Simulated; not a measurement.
# Energy profile

The step: C₄H₇O₂ ([CH3][CH][C]([O])[O][CH3]) + C₃H₄ (C#CC) → C₇H₁₁O₂ ([CH3][C][CH][CH]([CH3])[C]([O])[O][CH3]); bonds formed: C1–C4 (atoms numbered as in the saddle structure below).

C1  (-1.825, -0.052, 0.298)
C2  (-2.003, 0.639, -0.695)
C3  (-1.924, 1.558, -1.807)
C4  (0.108, 0.342, 1.310)
C5  (0.096, -0.647, 2.419)
C6  (0.952, 0.189, 0.140)
O7  (1.160, 1.058, -0.680)
O8  (1.470, -1.051, 0.029)
C9  (2.251, -1.274, -1.134)
H10  (-2.118, -0.801, 1.003)
H11  (-0.901, 1.938, -1.894)
H12  (-2.188, 1.063, -2.745)
H13  (-2.602, 2.403, -1.666)
H14  (-0.132, 1.373, 1.534)
H15  (-0.768, -0.495, 3.071)
H16  (0.992, -0.546, 3.044)
H17  (0.083, -1.672, 2.045)
H18  (2.596, -2.304, -1.070)
H19  (1.652, -1.130, -2.035)
H20  (3.100, -0.590, -1.169)
(Å)

Electronic energies by CCSD(T) at an estimated basis limit (MP2 extrapolated from triple and quadruple zeta, plus CCSD(T) − MP2 in triple zeta), on PBE0-D4/def2-TZVP structures; C$_{7}$H$_{11}$O$_{2}$, doublet; no counterpoise correction; spin–orbit coupling, which lowers free halogen atoms and radicals such as OH and SH, is left out. Basis: def2-TZVPP and def2-QZVPP; cores frozen in the correlated methods; orbitals are unrestricted. Extrapolation: Hartree–Fock as exp(−7.88 √X), correlation as X^−2.97.

Task: Give the profile in kcal/mol, counted from the separated reactants. (To be estimated.)

Result: Computed:
```json
{"point": "separated: C$_{3}$H$_{4}$ (linked as [CH][C][CH3]; C1, C2, C3, H10, H11, H12, H13; singlet) + C$_{4}$H$_{7}$O$_{2}$ (linked as [CH3][CH][C]([O])[O][CH3]; C4, C5, C6, O7, O8, C9, H14, H15, H16, H17, H18, H19, H20; doublet)", "kcal/mol": "0.00"}
{"point": "start structure", "kcal/mol": "-4.13"}
{"point": "saddle", "kcal/mol": "6.14"}
{"point": "end structure", "kcal/mol": "-20.73"}
```

No T1 diagnostic of these runs exceeds 0.026. ⟨S²⟩ of the unrestricted Hartree–Fock references: 0.79 to 1.01 (a pure state has 0.75). The unrestricted reference is spin-contaminated, which hurts MP2 most.

For scale, one of the runs: CCSD(T)/def2-TZVPP, 433 basis functions (an equivalent command: `dft run in.yaml --threads 11 --backend cuda`). The run took 83 s on 11 CPU threads and one NVIDIA H100 (shared host), with 2.8 GiB of host memory at its peak.
